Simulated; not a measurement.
```yaml
crystal:
  periodic: [false, false, false]
  atoms:
    - {symbol: Si, position_ang: [-1.588902, 1.558887, -1.287542]}
    - {symbol: Si, position_ang: [1.533482, -1.602558, -1.189044]}
    - {symbol: Si, position_ang: [-1.581188, -1.567096, 1.287105]}
    - {symbol: Si, position_ang: [1.523123, 1.608991, 1.189380]}
    - {symbol: Al, position_ang: [-3.050030, -0.004995, 0.002913]}
    - {symbol: Si, position_ang: [-0.012991, -2.851878, 0.076119]}
    - {symbol: Si, position_ang: [-0.026063, 2.851928, -0.078545]}
    - {symbol: Si, position_ang: [2.774617, 0.007543, -0.000172]}
    - {symbol: H, position_ang: [-2.337985, 2.660284, -2.031099]}
    - {symbol: H, position_ang: [-0.708607, 0.963868, -2.375235]}
    - {symbol: H, position_ang: [2.549396, -2.519148, -1.844290]}
    - {symbol: H, position_ang: [0.829678, -0.881486, -2.311141]}
    - {symbol: H, position_ang: [-2.327431, -2.673689, 2.025850]}
    - {symbol: H, position_ang: [-0.704259, -0.973193, 2.378122]}
    - {symbol: H, position_ang: [0.820548, 0.882502, 2.308745]}
    - {symbol: H, position_ang: [2.532823, 2.529852, 1.848171]}
    - {symbol: H, position_ang: [-3.928264, -0.876482, -1.059404]}
    - {symbol: H, position_ang: [-3.924671, 0.864401, 1.069908]}
    - {symbol: H, position_ang: [-0.681984, -3.750716, -0.944740]}
    - {symbol: H, position_ang: [0.821716, -3.784050, 0.935751]}
    - {symbol: H, position_ang: [0.806797, 3.784567, -0.939452]}
    - {symbol: H, position_ang: [-0.698320, 3.751001, 0.939959]}
    - {symbol: H, position_ang: [3.686248, 0.719182, -0.978471]}
    - {symbol: H, position_ang: [3.692265, -0.697727, 0.977092]}
basis:
  gaussian: {orbitals: def2-TZVPD}
total_charge: -1
magnetization: {spin_polarized: true, initial_magnetization: 2}
hamiltonian: {xc: pbe0, dispersion: d4}
scf: {omitted_lower_state_checks: [starts]}
output: {orbitals: {seedname: orbitals}}
```

```sh
$ dft run in.yaml --threads 4 --pin off --events-out ev --progress --plain --max-ram 6963MiB
```

Q: Does this run fit into the memory that it is given?

A: No. It has 488 basis functions, and the program plans for 9 GiB where 7 GiB are given.

Time and hardware: the PBE0-D4/def2-TZVPD single point behind this (24 atoms in its input) lasted 4.6 s of wall time on 4 threads of AMD EPYC 9B45. The host was shared, so the time is rough. The program was a development build.
